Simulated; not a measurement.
Results of a calculation; reference values are marked as such.
All-electron atom: Ac I in [Rn] 5f1 6d1 7s1 (not the ground configuration). Level of theory: scalar-relativistic Kohn-Sham, SCAN, spin-unpolarised, spherical densities, finite nucleus; meta-GGA in the generalised Kohn-Sham scheme; Fermi nuclear charge, rms radius 5.6697 fm (a radial shooting solver on a logarithmic mesh with Libxc functionals).

Unscreened Slater integrals over Kohn-Sham orbitals (cm^-1).

F0(5f,5f): 32815
F2(5f,5f): 12262
F4(5f,5f): 7524.7
F6(5f,5f): 5254.7
F0(5f,6d): 39965
F2(5f,6d): 13734
F4(5f,6d): 7849.5
G1(5f,6d): 13423
G3(5f,6d): 8303.0
G5(5f,6d): 5825.0
F0(5f,7s): 34211
G3(5f,7s): 4784.9
F0(5f,6p): 54808
F2(5f,6p): 23079
G2(5f,6p): 18498
G4(5f,6p): 12841
F0(6d,6d): 56005
F2(6d,6d): 28455
F4(6d,6d): 18512
F0(6d,7s): 49347
G2(6d,7s): 20217
F0(6d,6p): 68612
F2(6d,6p): 29354
G1(6d,6p): 29707
G3(6d,6p): 18464
F0(7s,7s): 45546
F0(7s,6p): 56028
G1(7s,6p): 5353.8
F0(6p,6p): 99057
F2(6p,6p): 53986

Derived for the open shells (J is the average intra-shell exchange parameter used in DFT+U). 5f: F4/F2 = 0.614, F6/F2 = 0.429, J = (286 F2 + 195 F4 + 250 F6)/6435 = 977.2 cm^-1. 6d: Racah B = F2/49 - 5 F4/441 = 370.8 cm^-1, C = 35 F4/441 = 1469 cm^-1, C/B = 3.96, F4/F2 = 0.651, J = (F2 + F4)/14 = 3355 cm^-1.

Cost: the run behind this took 0.58 s on one thread (processor not recorded).
